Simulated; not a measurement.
Input (PBE0/6-31G*):

Input:
```yaml
crystal:
  periodic: [false, false, false]
  atoms:
    - {symbol: Zn, position_ang: [0.00261532, 0.30952722, 0.06880012]}
    - {symbol: O, position_ang: [1.25801366, -0.35889392, -1.22220738]}
    - {symbol: H, position_ang: [1.76755228, 0.40700812, -1.50771618]}
    - {symbol: O, position_ang: [-1.26799587, -0.82251379, 0.95961016]}
    - {symbol: H, position_ang: [-1.76615436, -0.24156291, 1.54449049]}
basis:
  gaussian:
    orbitals: 6-31G*
hamiltonian:
  xc: {name: PBE0}
total_charge: -1
magnetization: {spin_polarized: true, initial_magnetization: 1}
```

Output:

```
WARN dft: RAYON_NUM_THREADS=1 ignored (pool sized by the plan → 1); use --threads N
Functional definition: PBE0
integrals: 0.02 GiB planned
643 factors; integrals over basis functions are off by at most 7.6e-4 eV
mean field: 0.35 GiB planned
mean field evaluation 1: about -52525.2396 eV, gradient 2.2e1 eV
mean field evaluation 2: about -52522.3948 eV, gradient 3.8e1 eV
mean field evaluation 4: about -52526.6550 eV, gradient 1.2e0 eV
mean field evaluation 8: about -52526.6993 eV, gradient 3.4e-2 eV
mean field evaluation 16: about -52526.6993 eV, gradient 7.0e-5 eV
mean field -52526.69931823 eV, -1930.3205960694 hartree, gradient 5.4e-5 eV, S^2 0.752293; 0 other end points of the search recorded, 0 dependent functions left out
reference -52526.69935044 eV, -1930.3205972531 hartree; 25, 24 occupied and 45, 46 virtual orbitals, 643 factors
Total energy: -52526.69935044 eV, -1930.3205972531 hartree
```
